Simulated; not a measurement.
Mg2+, 10 electrons, occupied as [He] 2s2 2p5 3p1 (not the ground configuration).

Method: non-relativistic Kohn-Sham, SCAN, spin-polarised, spherical densities, point nucleus; open shells are filled with parallel spins first; meta-GGA in the generalised Kohn-Sham scheme; computed with a radial shooting solver on a logarithmic mesh with Libxc functionals.

Energy parts (eV):
total: -5361.421
kinetic: 5353.307
electron-nucleus: -12501.263
Hartree: 2203.238
exchange-correlation: -416.703

Orbitals (lengths in bohr, moments of r in powers of bohr; r(90%) holds 90 % of the orbital's charge):
orbital  occ.  eigenvalue (eV)  r(90%)   <1/r>
1s up       1        -1312.235   0.234   11.58
1s down     1        -1310.288   0.233   11.60
2s up       1        -121.3935    1.05   2.183
2s down     1        -118.0789    1.06   2.158
2p up       3         -87.4279    1.07   2.062
2p down     2         -83.4482    1.09   2.038
3p up       1         -17.9574    3.91  0.5036

The highest occupied level is 3p up at -17.957 eV. The electron density at the nucleus is 1097 e/bohr^3. Virial ratio -V/T = 2.00152. The density falls to 0.001 e/bohr^3 at r = 3.72 bohr. Spin moment in Bohr magnetons: 2.

Cost: the calculation behind this took 0.1 s of wall time on one thread (processor not recorded).
